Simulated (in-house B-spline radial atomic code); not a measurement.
Removal energies of one electron outside the [Kr] 4d10 4f14 5s2 (5p1/2)2 core along the 65-electron series, with the parts due to correlation (partial-wave tail included) and to Breit and QED terms, both contained in the total; recoil is left out. Computed with an all-electron radial atomic-structure program (B-spline basis): frozen-core Dirac-Hartree-Fock with a screened correlation potential.

Closed in jj coupling only.

For ions that NIST doesn't list, the configuration is carried over from the isoelectronic series.

```tsv
ion	Z	removal energy of 5p3/2 (eV)	correlation part of 5p3/2 (eV)	Breit and QED part of 5p3/2 (eV)	removal energy of 5d3/2 (eV)	correlation part of 5d3/2 (eV)	Breit and QED part of 5d3/2 (eV)
Hs43+	108	1710.67	2.5511	-1.957	1554.54	2.7041	-1.2732
Mt44+	109	1776.78	2.5587	-2.0548	1617.3	2.7045	-1.3456
Ds45+	110	1844.1	2.5664	-2.1559	1681.26	2.705	-1.4206
Rg46+	111	1912.64	2.5739	-2.2603	1746.43	2.7056	-1.4983
Cn47+	112	1982.4	2.5814	-2.368	1812.81	2.7063	-1.5787
Fl49+	114	2125.59	2.5963	-2.5943	1949.21	2.7083	-1.7479
Mc50+	115	2199.01	2.6038	-2.713	2019.24	2.7095	-1.8369
Lv51+	116	2273.67	2.6115	-2.8357	2090.48	2.711	-1.9289
Ts52+	117	2349.56	2.6191	-2.9624	2162.94	2.7127	-2.024
Og53+	118	2426.68	2.627	-3.0933	2236.63	2.7147	-2.1222
```

Timing: 10 timed runs behind this took 2 to 5.3 min of wall time each (median 3.8 min), on one thread (processor not recorded).
